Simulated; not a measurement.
`CSBCl` + `CSBO` → `CSB(C)O` + `SBCl`  (formal exchange of groups at a C–S bond)

Computed with an electronic-structure code on PBE0-D4/def2-TZVP structures; ΔE is electronic, products minus reactants. CBS: MP2 limit from def2 TZ/QZ plus the TZ coupled-cluster correction, frozen cores. This one scheme is used for every species. Functionals use def2-TZVPP. Each species was taken in one conformer, which may not be the lowest.

| level | ΔE (kJ/mol) |
| --- | --- |
| r2SCAN-D4 | -59.0 |
| revPBE | -49.3 |
| r2SCANh | -58.8 |
| BHLYP | -55.7 |

Task: What does CCSD(T)/CBS give? (An estimate is asked.)

Result: the program gave: -57.2 kJ/mol. The listed levels differ from it by -1.8, 7.9, -1.6, 1.5 kJ/mol.

Largest T1 diagnostic among the species: 0.013.

The D4 term adds −3.1 kJ/mol with B3LYP and −1.8 kJ/mol with PBE0; it sums over pairs of atoms, weighted by their polarisabilities, and B3LYP, whose exchange is more repulsive, gets the larger term. At CCSD(T), def2-SVP lies −7.9 kJ/mol from the extrapolated value and def2-TZVPP −1.0 kJ/mol. From BLYP to BHLYP (50 % exact exchange), in def2-TZVPP and without D4, ΔE moves by −6.7 kJ/mol.

B3LYP here is the variant with VWN-RPA as its local correlation; programs differ in this.

CCSD(T)/CBS has its own doubt, a few kJ/mol and more with outer-core shells, so smaller differences from it don't rank the levels.

Wall-clock times of runs on species here (5 to 12 atoms): PBE0-D4/def2-TZVPP single point (4 runs), 1.3 to 3.7 s each; r2SCAN-D4/def2-TZVPP single point (4 runs), 2.3 to 6 s each; PBE0-D4/def2-TZVP relaxation (4 runs), 7 to 72 s each; PBE0-D4/def2-TZVP vibrational analysis (4 runs), 26 s to 3.2 min each. They ran on 2 to 4 threads of Arm Neoverse V1 or Arm Neoverse V2 (where recorded). Some hosts were shared, and the program was a development build.
